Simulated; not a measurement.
Consider the formal hydrolysis of a C–N bond: `NC(=S)[SeH]` + H₂O → `OC(=S)[SeH]` + NH₃.

Computed with an electronic-structure code on PBE0-D4/def2-TZVP structures; ΔE is electronic, products minus reactants. CCSD(T)/CBS adds triple-zeta CCSD(T) − MP2 to the extrapolated MP2 energy (def2 sets, frozen cores). This one scheme is used for every species. DFT in def2-TZVPP. B3LYP here is the variant with VWN-RPA as its local correlation; programs differ in this. For Se outer-core shells are correlated without core-valence functions, which leaves a few kJ/mol of doubt a bond. Scalar relativity is left out up to krypton. One conformer a species, not always the lowest.

| level | ΔE (kJ/mol) | difference from CCSD(T)/CBS |
| --- | --- | --- |
| PBE-D4 | 18.8 | -6.0 |
| B97M-V | 13.9 | -10.9 |
| B3LYP-D4 | 21.8 | -3.0 |
| CAM-B3LYP-D4 | 21.2 | -3.6 |
| B2PLYP | 19.7 | -5.1 |
| r2SCAN0 | 22.6 | -2.2 |
| CAM-B3LYP | 19.3 | -5.5 |
| HF/def2-TZVPP | 22.7 | -2.1 |
| MP2/CBS(def2) | 29.3 | 4.5 |
| CCSD/CBS(def2) | 26.1 | 1.3 |
| CCSD(T)/CBS | 24.8 | 0 |

(1) What do rigid-rotor, harmonic-oscillator terms from PBE0-D4/def2-TZVP frequencies (298.15 K, 1 bar) make of the CCSD(T)/CBS value? (Estimate.)

Largest T1 diagnostic among the species: 0.015.

Answers

(1) The program gave: ΔZPE = +2.5 kJ/mol, ΔH = +25.6 kJ/mol, ΔS = -7 J/(mol·K), ΔG = +27.8 kJ/mol.

Leaving LDA and LC-ωPBE aside and taking each functional with its dispersion term where it has one, the values, not all of them listed here, spread over 11.0 kJ/mol, from B97M-V to BHLYP-D4. LDA lies +5.0 kJ/mol from PBE without D4. From PBE to PBE0 (25 % exact exchange), in def2-TZVPP and without D4, ΔE moves by +4.9 kJ/mol.

CCSD(T)/CBS has its own doubt, a few kJ/mol and more with outer-core shells, so smaller differences from it don't rank the levels.

Wall-clock times of runs on species here (3 to 7 atoms): PBE-D4/def2-TZVPP single point (4 runs), 0.25 to 3.4 s each; CAM-B3LYP-D4/def2-TZVPP single point (4 runs), 0.25 to 4.9 s each; B3LYP-D4/def2-TZVPP single point (4 runs), 0.25 to 6.5 s each; LC-wPBE/def2-TZVPP single point (3 runs), 0.75 to 3.6 s each; PBE0-D4/def2-TZVP relaxation (4 runs), 0.8 to 50 s each; PBE0-D4/def2-TZVP vibrational analysis (4 runs), 0.8 s to 2.3 min each. They ran on 2 threads of AMD EPYC 7R13 or Arm Neoverse V1 (where recorded). Some hosts were shared, and the program was a development build.
